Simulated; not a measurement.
Isolated molecules relaxed with PBE0-D4/def2-TZVP; ΔE leaves out vibrations. CCSD(T)/CBS is the MP2 limit (def2-TZVPP, def2-QZVPP) plus CCSD(T) − MP2 in def2-TZVPP, frozen cores. This one scheme is used for every species. Functionals use def2-TZVPP. Triplets are unrestricted, without spin–orbit coupling. Each species was taken in one conformer, which may not be the lowest.

Consider the formal loss of a carbene: `C[CH2][AlH][CH2]C` → `C[CH2][AlH][CH3]` + `[CH2]` (triplet).

`C[CH2][AlH][CH2]C`:

Z-matrix (Å, degrees):
```
C
C 1 1.527
H 1 1.093 2 111.7
H 1 1.093 2 111.8 3 -119.5
H 1 1.095 2 112.2 3 120.2
Al 2 1.963 1 119.5 3 60.1
H 2 1.099 1 110.2 3 -63.4
H 2 1.100 1 110.0 3 -177.0
C 6 1.964 2 126.2 1 4.7
H 6 1.598 2 116.9 1 -175.3
C 9 1.527 6 119.5 2 4.5
H 9 1.100 6 106.0 2 -120.4
H 9 1.099 6 106.3 2 129.8
H 11 1.093 9 111.7 6 60.1
H 11 1.095 9 112.2 6 -179.7
H 11 1.093 9 111.8 6 -59.4
```

`C[CH2][AlH][CH3]`:

Z-matrix (Å, degrees):
```
C
C 1 1.528
H 1 1.094 2 111.7
H 1 1.094 2 111.7 3 119.3
H 1 1.094 2 112.4 3 -120.4
Al 2 1.962 1 116.9 3 -59.7
H 2 1.099 1 110.3 3 63.3
H 2 1.099 1 110.3 3 177.4
C 6 1.955 2 122.5 1 -0.1
H 6 1.596 2 118.5 1 179.9
H 9 1.096 6 110.7 2 -120.6
H 9 1.096 6 110.8 2 122.2
H 9 1.093 6 113.4 2 0.7
```

`[CH2]` (triplet):

```xyz
3

C     0.159   -0.047   -0.220
H    -0.883    0.061   -0.478
H     0.724   -0.013    0.698
```

CCSD(T)/CBS gives +416.1 kJ/mol.

Q: Another level gave +397.2 kJ/mol. Which?
A. BLYP-D4/def2-TZVPP
B. BHLYP-D4/def2-TZVPP
C. r2SCANh/def2-TZVPP
D. HF/def2-TZVPP

A: B. BHLYP-D4 397.2, r2SCANh 387.7, BLYP-D4 408.6, HF/def2-TZVPP 267.5 kJ/mol.

Largest T1 diagnostic among the species: 0.011.

In def2-TZVPP, CCSD(T) changes the Hartree–Fock value by +137.6 kJ/mol (the triples alone add +11.2 kJ/mol) and MP2 changes it by +149.7 kJ/mol. At CCSD(T), def2-SVP lies −13.3 kJ/mol from the extrapolated value and def2-TZVPP −11.0 kJ/mol. From PBE to PBE0 (25 % exact exchange), in def2-TZVPP and without D4, ΔE moves by −7.8 kJ/mol.

CCSD(T)/CBS has its own doubt, a few kJ/mol and more with outer-core shells, so smaller differences from it don't rank the levels.

Wall-clock times of runs on species here (3 to 16 atoms): BLYP-D4/def2-TZVPP single point (3 runs), 0.45 to 3.3 s each on 2 to 4 threads; PBE0-D4/def2-TZVPP single point (3 runs), 0.5 to 4.6 s each on 2 to 4 threads; CCSD(T)/def2-SVP single point (3 runs), 0.46 to 9.5 s each on 2 to 4 threads; PBE0-D4/def2-TZVP relaxation (3 runs), 2.4 to 31 s each on 2 to 4 threads; MP2/def2-QZVPP single point (2 runs), 16 to 42 s each on 4 threads; PBE0-D4/def2-TZVP vibrational analysis (3 runs), 1.9 s to 5 min each on 2 to 4 threads. They ran on various AMD EPYC, Arm Neoverse and Intel Xeon processors. The hosts were shared, and the program was a development build.
